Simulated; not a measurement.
The first iterations of a band of CH₆GeOSi (10 atoms, charge 0, multiplicity 1).

All numbers below come from RKS PBE-D4/def2-SVP.

```yaml
movable_images: 9
climbing_image: yes
spring: 5.0 eV/Å²
optimiser: quadratic models (default)
start_path: through a guess of the saddle point
force_threshold: 0.05 eV/Å
iteration_limit: 60
end_points: relaxed
```

Initial state:

```xyz
10
Properties=species:S:1:pos:R:3
C -1.474 0.366 -0.959
Ge -0.399 -0.362 0.511
O 1.240 -1.058 -0.233
Si 1.812 0.109 0.860
H -0.946 1.211 -1.437
H -2.456 0.713 -0.580
H -1.638 -0.434 -1.709
H -1.121 -1.537 1.232
H 2.591 -0.383 2.049
H 2.474 1.324 0.269
```

Final state:

```xyz
10
Properties=species:S:1:pos:R:3
C -1.318 0.457 -0.827
Ge -0.296 -0.236 0.720
O 1.549 -0.537 -0.121
Si 1.826 0.726 1.338
H -0.937 1.450 -1.137
H -2.380 0.574 -0.530
H -1.280 -0.248 -1.681
H -0.715 -1.738 0.892
H 2.032 -0.443 2.324
H 1.602 -0.059 -0.974
```

| iteration | highest image above the first end (eV) | largest band force component (eV/Å) |
| --- | --- | --- |
| 1 | 4.260 | 15.346 |
| 2 | 2.697 | 5.118 |
| 3 | 2.169 | 2.072 |

Does the band converge within its limit, and where does its top end?

It converged. It ended after 10 iterations with the highest image 2.218 eV above the first end. A vibrational analysis at the climbing image gives one clearly imaginary mode, 1312i cm⁻¹: a first-order saddle point. The orbitals stay closed-shell, which can raise the energy where a bond breaks towards radicals; this wasn't checked here.

The run took 3.2 min on 2 threads of Arm Neoverse V1 (shared host), peak memory 0.15 GiB.
